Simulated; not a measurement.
Cost and result for the atomization energy of CH₅FSeSi (`FC[Se][SiH3]`) (9 atoms, 8 bonds).

Cartesian coordinates in Å:
```
F -1.643 -1.386 -0.247
C -1.187 -0.676 0.831
Se -0.762 1.175 0.384
Si 1.152 0.731 -0.770
H -0.298 -1.170 1.224
H -1.972 -0.632 1.586
H 1.852 2.030 -0.916
H 1.975 -0.225 0.017
H 0.881 0.154 -2.110
```

Total charge 0; spin multiplicity 1. Correlated methods include outer-core shells of Se, which these sets cover unevenly. Scalar relativity is left out up to krypton. The geometry is a stationary point of PBE0-D4/def2-TZVP. It is one conformer, not always the lowest. Program: an electronic-structure code. All runs use 4 threads of an AMD EPYC 7B13 on a shared host. Times are those of one run each, without the atoms' runs, and a repeat can differ threefold. Electronic energies, without spin–orbit coupling; frozen cores. CCSD(T)/CBS adds CCSD(T) − MP2 in def2-TZVPP to the MP2 limit, and its time is that of the two runs behind it. T1 = 0.011. With those shells the extrapolation isn't a true limit. B3LYP takes the VWN-RPA correlation (the form of Gaussian; ORCA's B3LYP/G).

CCSD(T)/CBS is a level of theory with its own doubt, some kJ/mol a heavy atom from the limit and from the frozen cores, so smaller differences don't rank the functionals.

```csv
level,functions,wall time
PBE-D4/def2-TZVPP (with forces),222,1.8 s
PBE0-D4/def2-TZVPP,222,2.3 s
r2SCAN-D4/def2-TZVPP (with forces),222,3 s
B3LYP-D4/def2-TZVPP (with forces),222,3.4 s
B2PLYP/def2-TZVPP,222,4 s
ωB97X-V/def2-TZVPP,222,4.9 s
ωB97M-V/def2-TZVPP (with forces),222,7.5 s
MP2/def2-QZVPP,423,15 s
CCSD(T)/def2-TZVPP,222,82 s
CCSD(T)/CBS(def2),–,96 s
```

(1) What atomization energy does each give, and how far from CCSD(T)/CBS? (Best estimate.)

Results:

(1) Computed: 
```json
{"level": "PBE-D4/def2-TZVPP (with forces)", "atomization (kcal/mol)": "695.7", "difference from CCSD(T)/CBS": "6.5", "per bond": "0.8"}
{"level": "PBE0-D4/def2-TZVPP", "atomization (kcal/mol)": "684.0", "difference from CCSD(T)/CBS": "-5.2", "per bond": "-0.6"}
{"level": "r2SCAN-D4/def2-TZVPP (with forces)", "atomization (kcal/mol)": "688.7", "difference from CCSD(T)/CBS": "-0.5", "per bond": "-0.1"}
{"level": "B3LYP-D4/def2-TZVPP (with forces)", "atomization (kcal/mol)": "685.3", "difference from CCSD(T)/CBS": "-3.9", "per bond": "-0.5"}
{"level": "B2PLYP/def2-TZVPP", "atomization (kcal/mol)": "677.0", "difference from CCSD(T)/CBS": "-12.2", "per bond": "-1.5"}
{"level": "ωB97X-V/def2-TZVPP", "atomization (kcal/mol)": "690.8", "difference from CCSD(T)/CBS": "1.6", "per bond": "0.2"}
{"level": "ωB97M-V/def2-TZVPP (with forces)", "atomization (kcal/mol)": "686.2", "difference from CCSD(T)/CBS": "-3.0", "per bond": "-0.4"}
{"level": "MP2/def2-QZVPP", "atomization (kcal/mol)": "687.7", "difference from CCSD(T)/CBS": "-1.5", "per bond": "-0.2"}
{"level": "CCSD(T)/def2-TZVPP", "atomization (kcal/mol)": "669.5", "difference from CCSD(T)/CBS": "-19.7", "per bond": "-2.5"}
{"level": "CCSD(T)/CBS(def2)", "atomization (kcal/mol)": "689.2", "difference from CCSD(T)/CBS": "0.0", "per bond": "0.0"}
```

From PBE to PBE0 (25 % exact exchange), in def2-TZVPP and without D4, the atomization energy moves by −11.0 kcal/mol: exact exchange takes away binding that semilocal exchange gives to molecules. The D4 term adds +7.3 kcal/mol with B3LYP and +3.8 kcal/mol with PBE0; it sums over pairs of atoms, weighted by their polarisabilities, and B3LYP, whose exchange is more repulsive, gets the larger term. In def2-TZVPP, CCSD(T) changes the Hartree–Fock value by +174.5 kcal/mol (the triples alone add +10.1 kcal/mol) and MP2 changes it by +181.1 kcal/mol; breaking electron pairs costs correlation energy, which Hartree–Fock lacks.

For some Ge, Se and Sn compounds the MP2-based and the directly extrapolated limit differ by 10 to 25 kJ/mol.
